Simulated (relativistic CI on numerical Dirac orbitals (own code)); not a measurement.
**Line list: Forbidden lines, Rf⁷⁵⁺**

These numbers are calculated, not measured: Dirac-Coulomb-Breit CI, KLI orbitals optimised for each configuration, model QED (radiative potential, 1s self-energy scaled to tabulated hydrogen-like ionisation energies), unscaled Slater integrals (own radial code, finite nucleus).

Configurations in the expansion (outside the closed core [Ar]): 3d10 4s, 3d10 4p, 3d10 4d, 3d10 4f, 3d10 5s, 3d10 5p, 3d10 5d, 3d10 5f, 3d10 5g, 3d9 4s2, 3d9 4p2, 3d8 4s 4p2, 3d10 6s, 3d9 4p 4d, 3d10 6p, 3d9 4s 4p. Levels of other configurations are missing.

| λ vac (nm) | Lower | Upper | Type | A (s⁻¹) | E lower (eV) | E upper (eV) |
| --- | --- | --- | --- | --- | --- | --- |
| 0.24790 | 3d10 4p 2P°_3/2 [3] | 3d9 4p 4d 2P°_1/2 [166] | E2 | 7.93e+10 | 820.48 | 5821.91 |
| 0.24892 | 3d10 4p 2P°_1/2 [2] | 3d9 4p 4d 4F°_5/2 [98] | E2 | 5.98e+10 | 183.79 | 5164.61 |
| 0.24945 | 3d10 4p 2P°_3/2 [3] | 3d9 4p 4d 4F°_7/2 [156] | E2 | 7.31e+10 | 820.48 | 5790.85 |
| 0.26547 | 3d10 4p 2P°_3/2 [3] | 3d9 4p 4d 2P°_3/2 [138] | E2 | 2.73e+11 | 820.48 | 5490.80 |
| 0.26610 | 3d10 4p 2P°_3/2 [3] | 3d9 4p 4d 2P°_1/2 [134] | E2 | 2.35e+11 | 820.48 | 5479.73 |
| 0.26656 | 3d10 4p 2P°_1/2 [2] | 3d9 4p 4d 2F°_5/2 [78] | E2 | 3.23e+11 | 183.79 | 4834.99 |
| 0.26668 | 3d10 4p 2P°_1/2 [2] | 3d9 4p 4d 2P°_3/2 [76] | E2 | 3.37e+11 | 183.79 | 4833.00 |
| 0.26677 | 3d10 4p 2P°_3/2 [3] | 3d9 4p 4d 2P°_1/2 [131] | E2 | 1.11e+11 | 820.48 | 5468.14 |
| 0.26690 | 3d10 4p 2P°_3/2 [3] | 3d9 4p 4d 2D°_5/2 [129] | E2 | 2.22e+11 | 820.48 | 5465.78 |
| 0.26730 | 3d10 4p 2P°_3/2 [3] | 3d9 4p 4d 2F°_7/2 [127] | E2 | 1.58e+11 | 820.48 | 5458.79 |
| 0.27514 | 3d10 4p 2P°_1/2 [2] | 3d9 4p 4d 4F°_5/2 [58] | E2 | 5.25e+10 | 183.79 | 4690.03 |
| 0.27546 | 3d10 4p 2P°_1/2 [2] | 3d9 4p 4d 4D°_3/2 [56] | E2 | 3.29e+10 | 183.79 | 4684.80 |
| 0.32749 | 3d10 4s 2S_1/2 [1] | 3d9 4s2 2D_3/2 [22] | E2 | 7.12e+10 | 0.00 | 3785.87 |
| 0.32832 | 3d10 4p 2P°_1/2 [2] | 3d9 4s 4p 2F°_5/2 [26] | E2 | 5.82e+10 | 183.79 | 3960.15 |
| 0.32870 | 3d10 4p 2P°_3/2 [3] | 3d9 4s 4p 4D°_5/2 [51] | E2 | 2.69e+10 | 820.48 | 4592.41 |
| 0.32897 | 3d10 4p 2P°_3/2 [3] | 3d9 4s 4p 2F°_7/2 [50] | E2 | 5.88e+10 | 820.48 | 4589.35 |
| 0.35929 | 3d10 4s 2S_1/2 [1] | 3d9 4s2 2D_5/2 [17] | E2 | 5.90e+10 | 0.00 | 3450.82 |
| 0.36002 | 3d10 4p 2P°_1/2 [2] | 3d9 4s 4p 2P°_3/2 [21] | E2 | 7.02e+10 | 183.79 | 3627.62 |
| 0.36017 | 3d10 4p 2P°_1/2 [2] | 3d9 4s 4p 2F°_5/2 [20] | E2 | 5.23e+10 | 183.79 | 3626.17 |
| 0.36068 | 3d10 4p 2P°_3/2 [3] | 3d9 4s 4p 4D°_7/2 [35] | E2 | 3.04e+10 | 820.48 | 4258.01 |
| 0.36082 | 3d10 4p 2P°_3/2 [3] | 3d9 4s 4p 2D°_5/2 [33] | E2 | 3.67e+10 | 820.48 | 4256.66 |
| 0.36171 | 3d10 4p 2P°_1/2 [2] | 3d9 4s 4p 4D°_5/2 [18] | E2 | 1.87e+10 | 183.79 | 3611.53 |
| 1.0258 | 3d9 4s 4p 4F°_9/2 [32] | 3d9 4p 4d 4G°_11/2 [126] | E2 | 2.52e+09 | 4249.66 | 5458.26 |
| 1.0316 | 3d9 4s 4p 4D°_5/2 [51] | 3d9 4p 4d 4G°_9/2 [157] | E2 | 6.48e+09 | 4592.41 | 5794.23 |
| 1.0330 | 3d9 4s 4p 4D°_7/2 [35] | 3d9 4p 4d 4G°_11/2 [126] | E2 | 5.91e+09 | 4258.01 | 5458.26 |
| 1.0365 | 3d9 4s 4p 2F°_7/2 [50] | 3d9 4p 4d 2H°_11/2 [155] | E2 | 8.30e+09 | 4589.35 | 5785.56 |
| 1.0371 | 3d9 4s 4p 4F°_9/2 [32] | 3d9 4p 4d 4H°_13/2 [121] | E2 | 8.30e+09 | 4249.66 | 5445.16 |
| 1.1540 | 3d9 4s 4p 4D°_5/2 [18] | 3d9 4p 4d 2H°_9/2 [57] | E2 | 1.35e+09 | 3611.53 | 4685.90 |
| 1.1574 | 3d9 4s 4p 4F°_3/2 [25] | 3d9 4p 4d 4H°_7/2 [81] | E2 | 2.47e+09 | 3946.94 | 5018.20 |
| 1.1700 | 3d9 4s 4p 2F°_5/2 [20] | 3d9 4p 4d 2H°_9/2 [57] | E2 | 1.72e+09 | 3626.17 | 4685.90 |

Terms are leading LS components. Brackets give the number of a level in order of energy, since labels repeat. The list gives strong lines, with weight on those to low levels, among the lowest 168 of 379 levels, so that lines to higher ones, which can be the strongest, are missing. Levels whose partners in the same complex of configurations lie outside the list can be far off, and so can their lines. Rates are taken at the computed energies, electric ones in the length gauge.

At this charge energies of transitions that change n are usually good to better than 1 %, and those within a shell (Δn = 0) to a few per cent.

LS names give the leading component of a level, which can be under half, so a name can repeat, a term be missing and a line seem to break the LS rules.

Run time: the calculation behind this took 0.59 s (wall time) on one thread (processor not recorded).
